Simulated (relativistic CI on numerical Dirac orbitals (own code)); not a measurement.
Calculated at this level of theory: Dirac-Coulomb-Breit CI, orbitals from a KLI potential per configuration, QED by a radiative potential, unscaled Slater integrals (own radial code, finite nucleus).

Configurations in the expansion (outside the closed core [Ar] 3d10): 4s²4p², 4s²4p4d, 4s4p³, 4s²4d², 4s²4p4f, 4p⁴, 4s4p²4d, 4s²4f², 4s4p²4f, 4s²4d4f, 4p²4d², 4s4p4d², 4p²4f², 4p³4d, 4s4p4d4f, 4p³4f, 4s²4p5s, 4s²4d5s, 4s4p4f², 4s²4f5s, 4s²4p5p, 4p²4d4f, 4s4p4d5s, 4s²4p5d, 4p³5s, 4s4p²5s, 4s²4p5f, 4s4p4f5s, 4s²4p5g, 4s²5s², 4s4p²5p, 4p²4d5s, 4s²4p6s, 4p²4f5s, 4s4p²5d, 4s²4p6p. Levels of other configurations are missing.

At this charge energies of transitions that change n are usually good to better than 1 %, and those within a shell (Δn = 0) to a few per cent.

Outline of the computed level scheme of Ts LXXXVI. Lowest level of each configuration: 4s²4p² ³P0 at 0.00 eV; 4s4p³ ³P°2 at 1463.41 eV; 4s²4p4d ³F°2 at 1556.47 eV; 4s4p²4d ³D1 at 1780.79 eV; 4s²4p4f ³G3 at 2114.50 eV; 4s4p²4f ³F°2 at 2339.81 eV; 4p⁴ ³P2 at 2960.31 eV.

Some strong electric-dipole decays among the lowest 45 levels: 4s²4p4d ³D°1 → 4s²4p² ³P0 (1.0e+14 s⁻¹); 4s²4p4d ³P°0 → 4s²4p² ³P1 (7.2e+13 s⁻¹); 4s²4p4d ³P°1 → 4s²4p² ³P1 (6.7e+13 s⁻¹); 4s²4p4d ³F°3 → 4s²4p² ¹D2 (5.8e+13 s⁻¹); 4s4p³ ¹D°2 → 4s²4p² ¹D2 (5.8e+13 s⁻¹); 4s²4p4d ³D°2 → 4s²4p² ¹D2 (5.4e+13 s⁻¹); 4s4p³ ³S°1 → 4s²4p² ¹D2 (5.1e+13 s⁻¹); 4p⁴ ¹S0 → 4s4p³ ¹P°1 (4.5e+13 s⁻¹).

LS names give the leading component of a level, which can be under half, so a name can repeat, a term be missing and a line seem to break the LS rules.

Time and hardware: the run behind this took 3.4 s of wall time on one thread (processor not recorded).
